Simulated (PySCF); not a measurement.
Isomers of C2H2ClF. Gas-phase values, no solvent. Strings in code marks are SMILES.

These are B3LYP-D3(BJ)/def2-TZVP // PBE0-D4/def2-TZVP run with PySCF values and carry that method's errors. B3LYP has the VWN-RPA correlation part, as in Gaussian. Excitations are Tamm–Dancoff values on a coarser integration grid. The basis has no diffuse functions, so Rydberg states are missing or too high.

| species | HOMO (eV) | T1 excitation (TDA) (eV) | dipole moment (D) | HOMO–LUMO gap (eV) |
|---|---|---|---|---|
| `ClC(=C)F` | -7.43 | 4.38 | 1.22 | 7.07 |
| `C(=C\Cl)/F` | -7.19 | 4.16 | ___ | 6.76 |
| `F/C=C\Cl` | ___ | ___ | 2.07 | 6.92 |

Fill in the missing entries.


- `C(=C\Cl)/F`, dipole moment (D): 0.16
- `F/C=C\Cl`, HOMO (eV): -7.21
- `F/C=C\Cl`, T1 excitation (TDA) (eV): 4.30
